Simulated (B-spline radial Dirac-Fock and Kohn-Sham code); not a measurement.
# Form factor and incoherent scattering function of Db⁸²⁺

System: dubnium as Db⁸²⁺, [Ar] 3d5 (predicted ground configuration).

Calculated with a radial B-spline solver, using relativistic Hartree-Fock (Dirac-Fock) wave functions, averaged over the configuration. f₀ is the Fourier transform of the spherical electron density, S the Waller-Hartree incoherent function, and s = sin θ/λ. The electron scattering factor follows from the Mott-Bethe formula f_e = 0.023934 Å⁻¹·(Z − f₀)/s².

```
s (Å⁻¹)      f₀       S  f_e (Å)
      0  23.000   0.000        –
   0.07  22.992   0.008  400.567
   0.09  22.987   0.013  242.334
   0.11  22.980   0.019  162.236
   0.13  22.972   0.026  116.169
   0.16  22.958   0.040   76.703
    0.2  22.935   0.062   49.104
   0.24  22.906   0.090   34.112
    0.3  22.854   0.140   21.845
   0.37  22.778   0.212   14.375
   0.46  22.658   0.326    9.314
   0.56  22.495   0.479    6.297
   0.69  22.240   0.719    4.160
   0.85  21.861   1.072    2.754
   1.05  21.295   1.593    1.817
   1.29  20.497   2.313    1.215
   1.59  19.355   3.320    0.811
   1.96  17.798   4.650    0.543
   2.41  15.813   6.285    0.368
   2.97  13.422   8.203    0.248
   3.65  10.905  10.236    0.169
    4.5   8.567  12.295    0.114
   5.54   6.803  14.215    0.077
```

f₀ starts at the number of electrons, 23, and has fallen to half at s ≈ 3.49 Å⁻¹. The sum of ⟨r²⟩ over the electrons is 0.2219 bohr². For an ion f_e diverges as s goes to zero, because of the net charge.
